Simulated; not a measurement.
Reactions of C$_{7}$H$_{16}$ (`CCCCC(C)C`).

Calculated with an electronic-structure code (gas phase, PBE0-D4/def2-TZVP geometries, no zero-point term in ΔE). CCSD(T)/CBS is the MP2 limit (def2-TZVPP, def2-QZVPP) plus CCSD(T) − MP2 in def2-TZVPP, frozen cores. This one scheme is used for every species. For Ge outer-core shells are correlated without core-valence functions, which leaves a few kJ/mol of doubt a bond. Scalar relativity is left out up to krypton. Each species was taken in one conformer, which may not be the lowest.

**Question.** Order these by ΔE at CCSD(T)/CBS, lowest first. (Best estimate.)
A. `CCCCC(C)C` + `[AlH2][SH]` → `[CH3][AlH][SH]` + `CCCC(C)C`
B. `CCCCC(C)C` + HCl → `CCCCCl` + `CCC`
C. `CCCCC(C)C` + `[OH][Ge][OH]` → `C[O][Ge][OH]` + `CCCCCC`
D. `CCCCC(C)C` + `CC(C)(C)O` → `CC(C)COC(C)(C)C` + `CCC`
E. `CCCCC(C)C` + `CO[SiH](S)Cl` → `CO[SiH](Cl)SC` + `CCCC(C)C`
F. `CCCCC(C)C` + `CCC(C)(C)C` → `CCCCCC(C)(C)C` + `CC(C)C`

**Answer.** A (-0.46 eV), F (+0.01 eV), E (+0.13 eV), B (+0.23 eV), D (+0.38 eV), C (+0.61 eV).

Largest T1 diagnostic: 0.015, for `C[O][Ge][OH]`.

Wall times of runs on species here: PBE0-D4/def2-TZVP vibrational analysis (8 runs), 1.5 s to 2.4 min each. They ran on 2 to 4 threads of AMD EPYC 7R13 or Intel Xeon 6975P-C (where recorded), plus one NVIDIA H100 GPU for one of the runs. Some shared hosts and GPUs; development build.
